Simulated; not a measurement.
## Nudged elastic band run: C2H6FInO

Input:

```yaml
crystal:
  periodic: [false, false, false]
  atoms:
    - { symbol: C, position_ang: [-0.510826, -0.48006, -1.515293] }
    - { symbol: C, position_ang: [0.432177, 0.26846, -0.593593] }
    - { symbol: F, position_ang: [0.036898, 1.609609, -0.515289] }
    - { symbol: In, position_ang: [0.494873, -0.466864, 1.499701] }
    - { symbol: O, position_ang: [-0.149643, 0.941818, 2.790589] }
    - { symbol: H, position_ang: [-1.542223, -0.493662, -1.128378] }
    - { symbol: H, position_ang: [-0.177606, -1.523489, -1.639748] }
    - { symbol: H, position_ang: [-0.534471, -0.007007, -2.512746] }
    - { symbol: H, position_ang: [1.456005, 0.256117, -1.007148] }
    - { symbol: H, position_ang: [0.943158, -1.923773, 2.310914] }
    - { symbol: H, position_ang: [-0.383143, 1.76175, 2.331591] }
basis:
  gaussian: { orbitals: def2-SVP }
hamiltonian:
  xc: b3lyp
  dispersion: d4
neb:
  order_check: false
  images: 5
  f_tol: 0.05
  max_iterations: 60
  final_atoms:
    - { symbol: C, position_ang: [-0.57058955, -0.4112603, -1.07325699] }
    - { symbol: C, position_ang: [0.78597802, -0.63307809, -0.45522303] }
    - { symbol: F, position_ang: [1.43150408, 0.61562766, -0.25990102] }
    - { symbol: In, position_ang: [0.87272339, 2.23105749, 1.7155706] }
    - { symbol: O, position_ang: [-0.60368097, 0.75120762, 1.81331346] }
    - { symbol: H, position_ang: [-1.03582491, -1.38583877, -1.29684232] }
    - { symbol: H, position_ang: [-0.49214192, 0.15661691, -2.01566178] }
    - { symbol: H, position_ang: [-1.1991356, 0.12889852, -0.34966646] }
    - { symbol: H, position_ang: [1.4643565, -1.22151102, -1.0989772] }
    - { symbol: H, position_ang: [0.69457299, -1.10206934, 0.53855263] }
    - { symbol: H, position_ang: [-1.28256303, 0.81324832, 2.5026921] }
  initial_path:
    images:
      - { positions_ang: [[-0.510826, -0.48006, -1.515293], [0.432177, 0.26846, -0.593593], [0.036898, 1.609609, -0.515289], [0.494873, -0.466864, 1.499701], [-0.149643, 0.941818, 2.790589], [-1.542223, -0.493662, -1.128378], [-0.177606, -1.523489, -1.639748], [-0.534471, -0.007007, -2.512746], [1.456005, 0.256117, -1.007148], [0.943158, -1.923773, 2.310914], [-0.383143, 1.76175, 2.331591]] }
      - { positions_ang: [[-0.5232358, -0.44497583, -1.41948599], [0.52212435, 0.20080857, -0.58214226], [0.32084004, 1.55033915, -0.58108068], [0.74876772, -0.38116245, 1.60581134], [-0.29109092, 0.80700175, 2.5958027], [-1.45337014, -0.59008172, -0.88963584], [-0.24498559, -1.38699788, -1.75085417], [-0.7140631, 0.17813179, -2.22783044], [1.49083262, 0.01415437, -0.99262331], [0.84330773, -1.60061951, 2.09595317], [-0.63392792, 1.59630077, 2.16668548]] }
      - { positions_ang: [[-0.5356456, -0.40989166, -1.32367898], [0.61207171, 0.13315714, -0.57069151], [0.60478208, 1.49106929, -0.64687235], [1.00266244, -0.2954609, 1.71192167], [-0.43253884, 0.67218551, 2.40101639], [-1.36451729, -0.68650145, -0.65089367], [-0.31236518, -1.25050676, -1.86196034], [-0.89365519, 0.36327057, -1.94291488], [1.52566024, -0.22780826, -0.97809863], [0.74345746, -1.27746602, 1.88099235], [-0.88471284, 1.43085154, 2.00177995]] }
      - { positions_ang: [[-0.54805539, -0.37480749, -1.22787197], [0.70201906, 0.0655057, -0.55924077], [0.88872411, 1.43179944, -0.71266403], [1.25655716, -0.20975936, 1.81803201], [-0.57398676, 0.53736926, 2.20623009], [-1.27566443, -0.78292117, -0.41215151], [-0.37974477, -1.11401563, -1.97306651], [-1.07324729, 0.54840936, -1.65799932], [1.56048787, -0.46977089, -0.96357394], [0.64360719, -0.95431253, 1.66603152], [-1.13549775, 1.26540231, 1.83687443]] }
      - { positions_ang: [[-0.55556678, -0.38695843, -1.17633364], [0.73000538, -0.16735556, -0.52456819], [1.06965077, 1.15974218, -0.56174303], [1.12861257, 0.60384626, 1.78387821], [-0.58388483, 0.60864872, 2.07525788], [-1.19571792, -0.9838937, -0.70704844], [-0.41721049, -0.69047145, -1.98726493], [-1.11521006, 0.40857241, -1.22188837], [1.52844408, -0.72035093, -1.00870836], [0.66059579, -1.0035648, 1.29020523], [-1.18451951, 1.11468431, 2.05881365]] }
      - { positions_ang: [[-0.56307817, -0.39910937, -1.12479531], [0.7579917, -0.40021683, -0.48989561], [1.25057742, 0.88768492, -0.41082202], [1.00066798, 1.41745187, 1.74972441], [-0.5937829, 0.67992817, 1.94428567], [-1.11577142, -1.18486624, -1.00194538], [-0.45467621, -0.26692727, -2.00146336], [-1.15717283, 0.26873547, -0.78577741], [1.49640029, -0.97093098, -1.05384278], [0.67758439, -1.05281707, 0.91437893], [-1.23354127, 0.96396632, 2.28075287]] }
      - { positions_ang: [[-0.57058955, -0.4112603, -1.07325699], [0.78597802, -0.63307809, -0.45522303], [1.43150408, 0.61562766, -0.25990102], [0.87272339, 2.23105749, 1.7155706], [-0.60368097, 0.75120762, 1.81331346], [-1.03582491, -1.38583877, -1.29684232], [-0.49214192, 0.15661691, -2.01566178], [-1.1991356, 0.12889852, -0.34966646], [1.4643565, -1.22151102, -1.0989772], [0.69457299, -1.10206934, 0.53855263], [-1.28256303, 0.81324832, 2.5026921]] }
```

Run as:

```bash
$ dft run input.yaml --threads 2 --pin off --max-ram 3072MiB --backend cpu --events-out ev --progress --plain --runs-dir out
```

Output, in part (warnings, iteration lines):

```
NEB end point (image 0): max|allowed force component| = 3.161e-3 eV/Å (the criterion of neb.relax_end_points is 1.000e-2)
WARN: NEB end point (image 6): max|allowed force component| = 1.064e-1 eV/Å (the criterion of neb.relax_end_points is 1.000e-2). That is over neb.f_tol: it is no minimum, so the barrier can be far off. Relax it first
NEB iter   1: max|band force component| = 4.398e1 eV/Å  barrier→ = 15.4230 eV  barrier← = 17.2630 eV  Δτ_max = 0.2000 Å  (276 SCF iters)
NEB iter   2: max|band force component| = 2.649e1 eV/Å  barrier→ = 9.8077 eV  barrier← = 11.6477 eV  Δτ_max = 0.2000 Å  (205 SCF iters)
NEB iter   3: max|band force component| = 1.483e1 eV/Å  barrier→ = 6.1733 eV  barrier← = 8.0134 eV  Δτ_max = 0.1997 Å  (161 SCF iters)
NEB iter   4: max|band force component| = 7.898e0 eV/Å  barrier→ = 4.1031 eV  barrier← = 5.9431 eV  Δτ_max = 0.2000 Å  (166 SCF iters)
NEB iter   5: max|band force component| = 4.040e0 eV/Å  barrier→ = 3.1935 eV  barrier← = 5.0335 eV  Δτ_max = 0.1976 Å  (160 SCF iters)
NEB iter   6: max|band force component| = 1.871e0 eV/Å  barrier→ = 2.6540 eV  barrier← = 4.4940 eV  Δτ_max = 0.1952 Å  (156 SCF iters)
NEB iter   7: max|band force component| = 1.474e0 eV/Å  barrier→ = 2.2185 eV  barrier← = 4.0585 eV  Δτ_max = 0.1990 Å  (150 SCF iters)
NEB iter   8: max|band force component| = 6.913e-1 eV/Å  barrier→ = 1.9134 eV  barrier← = 3.7534 eV  Δτ_max = 0.1981 Å  (149 SCF iters)
NEB iter   9: max|band force component| = 5.560e-1 eV/Å  barrier→ = 1.7638 eV  barrier← = 3.6038 eV  Δτ_max = 0.2000 Å  (147 SCF iters)
NEB iter  10: max|band force component| = 6.270e-1 eV/Å  barrier→ = 2.0068 eV  barrier← = 3.8468 eV  Δτ_max = 0.1007 Å  (147 SCF iters)
NEB iter  11: max|band force component| = 6.965e-1 eV/Å  barrier→ = 2.2025 eV  barrier← = 4.0425 eV  Δτ_max = 0.1005 Å  (151 SCF iters)
NEB iter  12: max|band force component| = 8.214e-1 eV/Å  barrier→ = 2.3730 eV  barrier← = 4.2130 eV  Δτ_max = 0.1003 Å  (151 SCF iters)
NEB iter  13: max|band force component| = 8.739e-1 eV/Å  barrier→ = 2.6284 eV  barrier← = 4.4684 eV  Δτ_max = 0.1008 Å  (152 SCF iters)
NEB iter  14: max|band force component| = 9.766e-1 eV/Å  barrier→ = 2.9912 eV  barrier← = 4.8312 eV  Δτ_max = 0.1016 Å  (153 SCF iters)
NEB iter  15: max|band force component| = 9.734e-1 eV/Å  barrier→ = 3.5042 eV  barrier← = 5.3442 eV  Δτ_max = 0.2000 Å  (155 SCF iters)
NEB iter  16: max|band force component| = 3.132e0 eV/Å  barrier→ = 4.3565 eV  barrier← = 6.1965 eV  Δτ_max = 0.0991 Å  (174 SCF iters)
NEB iter  17: max|band force component| = 2.620e0 eV/Å  barrier→ = 3.8111 eV  barrier← = 5.6512 eV  Δτ_max = 0.1000 Å  (154 SCF iters)
NEB iter  18: max|band force component| = 1.447e0 eV/Å  barrier→ = 3.1643 eV  barrier← = 5.0043 eV  Δτ_max = 0.1025 Å  (159 SCF iters)
NEB iter  19: max|band force component| = 1.675e0 eV/Å  barrier→ = 2.4790 eV  barrier← = 4.3190 eV  Δτ_max = 0.1026 Å  (157 SCF iters)
NEB iter  20: max|band force component| = 1.513e0 eV/Å  barrier→ = 1.7079 eV  barrier← = 3.5479 eV  Δτ_max = 0.1017 Å  (147 SCF iters)
NEB iter  21: max|band force component| = 2.315e0 eV/Å  barrier→ = 1.3588 eV  barrier← = 3.1988 eV  Δτ_max = 0.0507 Å  (145 SCF iters)
NEB iter  22: max|band force component| = 1.881e0 eV/Å  barrier→ = 1.0106 eV  barrier← = 2.8506 eV  Δτ_max = 0.1011 Å  (144 SCF iters)
NEB iter  23: max|band force component| = 1.584e0 eV/Å  barrier→ = 0.7062 eV  barrier← = 2.5462 eV  Δτ_max = 0.0995 Å  (150 SCF iters)
NEB iter  24: max|band force component| = 1.597e0 eV/Å  barrier→ = 0.7057 eV  barrier← = 2.5457 eV  Δτ_max = 0.2000 Å  (149 SCF iters)
NEB iter  25: max|band force component| = 1.402e0 eV/Å  barrier→ = 0.7677 eV  barrier← = 2.6077 eV  Δτ_max = 0.1994 Å  (147 SCF iters)
NEB iter  26: max|band force component| = 5.235e0 eV/Å  barrier→ = 0.9617 eV  barrier← = 2.8017 eV  Δτ_max = 0.1006 Å  (154 SCF iters)
NEB iter  27: max|band force component| = 5.947e-1 eV/Å  barrier→ = 0.9805 eV  barrier← = 2.8205 eV  Δτ_max = 0.1980 Å  (147 SCF iters)
NEB iter  28: max|band force component| = 5.830e-1 eV/Å  barrier→ = 0.8683 eV  barrier← = 2.7083 eV  CI = image 2  Δτ_max = 0.1976 Å  (149 SCF iters)
NEB iter  29: max|band force component| = 4.125e-1 eV/Å  barrier→ = 0.7129 eV  barrier← = 2.5529 eV  CI = image 2  Δτ_max = 0.1996 Å  (150 SCF iters)
NEB iter  30: max|band force component| = 4.734e-1 eV/Å  barrier→ = 0.5770 eV  barrier← = 2.4170 eV  CI = image 2  Δτ_max = 0.1974 Å  (144 SCF iters)
NEB iter  31: max|band force component| = 6.106e-1 eV/Å  barrier→ = 0.5120 eV  barrier← = 2.3520 eV  CI = image 2  Δτ_max = 0.1998 Å  (147 SCF iters)
NEB iter  32: max|band force component| = 6.595e-1 eV/Å  barrier→ = 0.4415 eV  barrier← = 2.2815 eV  CI = image 2  Δτ_max = 0.2000 Å  (146 SCF iters)
NEB iter  33: max|band force component| = 6.707e-1 eV/Å  barrier→ = 0.3824 eV  barrier← = 2.2224 eV  CI = image 2  Δτ_max = 0.2000 Å  (146 SCF iters)
NEB iter  34: max|band force component| = 6.628e-1 eV/Å  barrier→ = 0.3310 eV  barrier← = 2.1710 eV  CI = image 2  Δτ_max = 0.2000 Å  (149 SCF iters)
NEB iter  35: max|band force component| = 5.663e-1 eV/Å  barrier→ = 0.2920 eV  barrier← = 2.1320 eV  CI = image 2  Δτ_max = 0.2000 Å  (146 SCF iters)
NEB iter  36: max|band force component| = 6.355e-1 eV/Å  barrier→ = 0.2802 eV  barrier← = 2.1202 eV  CI = image 2  Δτ_max = 0.2000 Å  (146 SCF iters)
NEB iter  37: max|band force component| = 5.863e-1 eV/Å  barrier→ = 0.2518 eV  barrier← = 2.0918 eV  CI = image 2  Δτ_max = 0.1998 Å  (145 SCF iters)
NEB iter  38: max|band force component| = 5.650e-1 eV/Å  barrier→ = 0.2503 eV  barrier← = 2.0903 eV  CI = image 2  Δτ_max = 0.1994 Å  (147 SCF iters)
NEB iter  39: max|band force component| = 6.324e-1 eV/Å  barrier→ = 0.2687 eV  barrier← = 2.1087 eV  CI = image 2  Δτ_max = 0.2000 Å  (146 SCF iters)
NEB iter  40: max|band force component| = 7.301e-1 eV/Å  barrier→ = 0.3075 eV  barrier← = 2.1475 eV  CI = image 2  Δτ_max = 0.2000 Å  (147 SCF iters)
NEB iter  41: max|band force component| = 8.981e-1 eV/Å  barrier→ = 0.3819 eV  barrier← = 2.2219 eV  CI = image 2  Δτ_max = 0.2000 Å  (152 SCF iters)
NEB iter  42: max|band force component| = 9.462e-1 eV/Å  barrier→ = 0.4370 eV  barrier← = 2.2770 eV  CI = image 2  Δτ_max = 0.2000 Å  (149 SCF iters)
NEB iter  43: max|band force component| = 1.052e0 eV/Å  barrier→ = 0.5256 eV  barrier← = 2.3656 eV  CI = image 2  Δτ_max = 0.2000 Å  (146 SCF iters)
NEB iter  44: max|band force component| = 1.092e0 eV/Å  barrier→ = 0.5522 eV  barrier← = 2.3922 eV  CI = image 2  Δτ_max = 0.2000 Å  (145 SCF iters)
NEB iter  45: max|band force component| = 1.020e0 eV/Å  barrier→ = 0.5161 eV  barrier← = 2.3561 eV  CI = image 2  Δτ_max = 0.2000 Å  (145 SCF iters)
NEB iter  46: max|band force component| = 1.033e0 eV/Å  barrier→ = 0.5098 eV  barrier← = 2.3498 eV  CI = image 2  Δτ_max = 0.2000 Å  (145 SCF iters)
NEB iter  47: max|band force component| = 1.176e0 eV/Å  barrier→ = 0.6217 eV  barrier← = 2.4617 eV  CI = image 2  Δτ_max = 0.1986 Å  (149 SCF iters)
NEB iter  48: max|band force component| = 1.308e0 eV/Å  barrier→ = 0.6342 eV  barrier← = 2.4743 eV  CI = image 2  Δτ_max = 0.2000 Å  (151 SCF iters)
NEB iter  49: max|band force component| = 1.380e0 eV/Å  barrier→ = 0.7249 eV  barrier← = 2.5649 eV  CI = image 2  Δτ_max = 0.2000 Å  (149 SCF iters)
NEB iter  50: max|band force component| = 1.599e0 eV/Å  barrier→ = 0.8502 eV  barrier← = 2.6902 eV  CI = image 2  Δτ_max = 0.1004 Å  (144 SCF iters)
NEB iter  51: max|band force component| = 1.443e0 eV/Å  barrier→ = 0.8722 eV  barrier← = 2.7122 eV  CI = image 2  Δτ_max = 0.1976 Å  (144 SCF iters)
NEB iter  52: max|band force component| = 1.472e0 eV/Å  barrier→ = 0.9326 eV  barrier← = 2.7726 eV  CI = image 2  Δτ_max = 0.2000 Å  (147 SCF iters)
NEB iter  53: max|band force component| = 1.708e0 eV/Å  barrier→ = 1.2387 eV  barrier← = 3.0787 eV  CI = image 2  Δτ_max = 0.1995 Å  (144 SCF iters)
NEB iter  54: max|band force component| = 1.585e0 eV/Å  barrier→ = 1.4529 eV  barrier← = 3.2929 eV  CI = image 2  Δτ_max = 0.1948 Å  (149 SCF iters)
NEB iter  55: max|band force component| = 1.654e0 eV/Å  barrier→ = 1.5840 eV  barrier← = 3.4240 eV  CI = image 2  Δτ_max = 0.2000 Å  (149 SCF iters)
NEB iter  56: max|band force component| = 1.663e0 eV/Å  barrier→ = 1.5678 eV  barrier← = 3.4079 eV  CI = image 2  Δτ_max = 0.1912 Å  (148 SCF iters)
NEB iter  57: max|band force component| = 1.622e0 eV/Å  barrier→ = 1.5342 eV  barrier← = 3.3742 eV  CI = image 2  Δτ_max = 0.1988 Å  (151 SCF iters)
NEB iter  58: max|band force component| = 1.826e0 eV/Å  barrier→ = 2.0080 eV  barrier← = 3.8480 eV  CI = image 2  Δτ_max = 0.1903 Å  (147 SCF iters)
NEB iter  59: max|band force component| = 1.805e0 eV/Å  barrier→ = 1.9118 eV  barrier← = 3.7518 eV  CI = image 2  Δτ_max = 0.1923 Å  (148 SCF iters)
NEB iter  60: max|band force component| = 1.637e0 eV/Å  barrier→ = 1.8166 eV  barrier← = 3.6566 eV  CI = image 2  Δτ_max = 0.1858 Å  (149 SCF iters)
Error: NEB band did not converge after 60 iterations: max|band force component| = 1.64e0 eV/Å (threshold 5.0e-2); raise `neb.max_iterations` in a new run, which can start from the last band evaluated (`neb.initial_path`, with `crystal.atoms` and `neb.final_atoms` set to its first and last images), …
```

It did not converge within its limit. The band didn't meet its force threshold, so its energies are provisional: the largest band force was still 1.64 eV/Å, and over the last iterations the top moved between 1.82 and 2.01 eV. Neighbouring images lie up to 3.0 Å apart, so the band is torn or far too coarse. The end points aren't both relaxed to the band's threshold either. The orbitals stay closed-shell, which can raise the energy where a bond breaks towards radicals; this wasn't checked here.

Final band (atoms are numbered from 1 in the order of the input):

```
image  path coordinate (Å)  energy (kJ/mol)  C2–In4 (Å)  In4–H10 (Å)  C2–H10 (Å)  dihedral C2–In4–O5–H11 (°)
    0                 0.00              0.0        2.22         1.73        3.67                          -1
    1                 2.99              3.7        2.22         1.73        3.63                           1
    2                 5.98            175.3        2.37         2.13        2.41                         137
    3                 9.00           -132.4        3.68         2.93        1.10                          20
    4                12.01           -155.6        3.78         3.61        1.10                         -56
    5                15.03           -171.2        3.55         3.32        1.10                        -179
    6                18.04           -177.5        3.59         3.54        1.10                         177
```

Time of the run: 18 min on 2 threads of Arm Neoverse V1, on a shared host, peak memory 0.3 GiB.
